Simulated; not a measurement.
## Which isomer of FH5PSi2 gives these data?

These gas-phase data were calculated for one isomer of FH5PSi2 at r2SCAN-D4/def2-SVP (harmonic, unscaled wavenumbers; equilibrium rotational constants with average atomic masses):

* rotational constants: 4.585, 2.31, 1.594 GHz
* all wavenumbers above 1500 cm⁻¹: 2234, 2234, 2227, 2224, 2214

Candidates:

(1) `F[SiH2][P][SiH3]`, a doublet
(2) `F[Si@H]([SiH3])[PH]`, a doublet
(3) `F[SiH2]P[SiH2]`, a doublet

Q: Which candidate do the data belong to?

A: Candidate (1). No mode falls between 2250 and 2520 cm⁻¹, where the P–H stretch of (2), (3) would stand.

The same quantities for all candidates:

```
     rotational constants (GHz)   wavenumbers above 1500 cm⁻¹  E above the lowest, r2SCAN-D4/def2-SVP (kcal/mol)
(1)          4.585, 2.31, 1.594  2234, 2234, 2227, 2224, 2214                                                0.0
(2)         3.833, 2.086, 1.491  2371, 2227, 2222, 2213, 2206                                                7.6
(3)         4.912, 2.011, 1.552  2388, 2256, 2244, 2207, 2178                                                6.2
```

Each candidate is one conformer. Open shells are spin-unrestricted. Programs: an electronic-structure code.

Run times: 6 timed runs behind this (inputs of 9 atoms) needed 50 to 87 s of wall time each (median 79 s), on 2 threads of Intel Xeon 6975P-C (Granite Rapids). Launch command: `dft run input.yaml --threads 2 --pin off --max-ram 4350MiB --events-out events.jsonl --progress --plain --runs-dir runs`. The hosts were shared, so the times are rough. The program was a development build.
